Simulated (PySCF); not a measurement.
Cartesian coordinates in Å; atom numbers follow the order of the lines, from 1:
```xyz
30

Cr   -1.199    0.049    0.286
C    -2.105   -0.674    2.111
C    -1.955    0.743    2.189
C    -0.570    1.039    2.117
C     0.136   -0.189    1.998
C    -0.813   -1.246    1.994
H    -3.047   -1.221    2.140
H    -2.760    1.470    2.285
H    -0.124    2.032    2.150
H     1.217   -0.304    1.973
H    -0.586   -2.308    1.915
Si    1.033   -0.010   -0.872
C     2.146    1.396   -0.259
C     1.960   -1.625   -0.519
C     0.927    0.152   -2.749
H     3.114    1.326   -0.782
H     2.347    1.349    0.822
H     1.715    2.383   -0.486
H     2.134   -1.802    0.553
H     1.427   -2.495   -0.929
H     2.945   -1.573   -1.012
H     0.336   -0.662   -3.194
H     0.479    1.111   -3.050
H     1.943    0.104   -3.175
C    -0.949    1.582   -0.646
O    -0.851    2.597   -1.190
C    -2.860    0.183   -0.440
O    -3.918    0.263   -0.883
C    -1.121   -1.369   -0.840
O    -1.145   -2.302   -1.521
```

Geometry: PBE0-D3(BJ)/def2-SVP; GIAO shifts from PySCF, gas phase, non-relativistic, averaged over equivalent atoms.

At PBE0/pcSseg-1 (pcSseg-2 on Cr) (405 basis functions):
| atoms | δ (ppm) |
| --- | --- |
| Cr1 | -1884.0 |
| C27 | 253.3 |
| C25/C29 | 248.3 |
| C2/C3/C4/C5/C6 | 90.6 |
| C13/C14/C15 | 6.1 |
| H7/H8/H9/H10/H11 | 4.38 |
| H16/H17/H18/H19/H20/H21/H22/H23/H24 | 0.50 |
| Si12 | 40.7 |
| O28 | 450.2 |
| O26/O30 | 439.4 |

Referencing at the same level of theory: CrO4 2- for ⁵³Cr (σref -2892.95); TMS for ¹³C (σref 184.41), ¹H (σref 31.27), ²⁹Si (σref 351.99); H2O for ¹⁷O (σref 334.56).

Estimate the result of repeating the calculation with B3LYP/pcSseg-1 (pcSseg-2 on Cr).

## Answers


```tsv
atoms	δ at B3LYP/pcSseg-1 (pcSseg-2 on Cr)	change
Cr1	-1821.3	+62.7
C27	254.3	+1.0
C25/C29	249.6	+1.3
C2/C3/C4/C5/C6	92.1	+1.5
C13/C14/C15	6.2	+0.1
H7/H8/H9/H10/H11	4.34	-0.04
H16/H17/H18/H19/H20/H21/H22/H23/H24	0.50	+0.00
Si12	48.1	+7.4
O28	452.2	+2.0
O26/O30	441.5	+2.1
```

References, each an isolated molecule treated in the same way: ⁵³Cr (σ = -2841.46 ppm) vs CrO4 2-; ¹³C (σ = 179.24 ppm) and ¹H (σ = 31.38 ppm) and ²⁹Si (σ = 337.86 ppm) vs TMS; ¹⁷O (σ = 334.04 ppm) against H2O.

The largest change is at Cr1 (Cr bonded to 8 C, Si). Cost: 405 basis functions. The order of the carbon signals is the same at both levels.

Unscaled 17O shifts of doubly bonded oxygen tend to come out too high, by tens of ppm or more. Experimental scales use liquid or dissolved standards, which lie at an offset from isolated H2O (liquid H2O: subtract about 36 ppm).

Wall times with 30 atoms in the input: B3LYP/pcSseg-1 Cr:pcSseg-2 NMR shielding, 88 s; PBE0/pcSseg-1 Cr:pcSseg-2 NMR shielding, 2.1 min. They ran on 2 threads of AMD EPYC 9R45. This isn't a like-for-like benchmark. The hosts were shared with other jobs, which can slow a run.
